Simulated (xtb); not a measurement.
xtb input (GFN2-xTB):

```bash
xtb mol.xyz --gfn 2 --ohess tight --chrg -1 --uhf 0
```
mol.xyz:
```
9

C     -1.33899949    -0.00834556     0.02615688
C     -0.22140218    -0.94858946     0.01815194
C      1.10381919    -0.68884167    -0.02353684
C      1.64156155     0.62329495    -0.03987777
N      2.07719677     1.71746546    -0.13369447
H     -1.06697913     1.05965484     0.02472124
H     -1.98475790    -0.13899040    -0.82316290
H     -1.95646521    -0.11232376     0.96324278
H      1.77768285    -1.45988300     0.00666307
```

End of the output:

```
   ------------------------------------------------------------------------
    298.15    0.672151E-02    0.692959E-01    0.356463E-01    0.336495E-01
   ------------------------------------------------------------------------

         :::::::::::::::::::::::::::::::::::::::::::::::::::::
         ::                  THERMODYNAMIC                  ::
         :::::::::::::::::::::::::::::::::::::::::::::::::::::
         :: total free energy         -13.549893517054 Eh   ::
         ::.................................................::
         :: total energy              -13.583543053527 Eh   ::
         :: zero point energy           0.062574369690 Eh   ::
         :: G(RRHO) w/o ZPVE           -0.028924833218 Eh   ::
         :: G(RRHO) contrib.            0.033649536473 Eh   ::
         :::::::::::::::::::::::::::::::::::::::::::::::::::::

optimized geometry written to: xtbopt.xyz

           -------------------------------------------------
          | TOTAL ENERGY              -13.583543053527 Eh   |
          | TOTAL ENTHALPY            -13.514247172262 Eh   |
          | TOTAL FREE ENERGY         -13.549893517054 Eh   |
          | GRADIENT NORM               0.000179647766 Eh/α |
          | HOMO-LUMO GAP               2.354350486542 eV   |
           -------------------------------------------------

------------------------------------------------------------------------
------------------------------------------------------------------------
 total:
 SCF:
 ANC optimizer:
 analytical hessian:
```
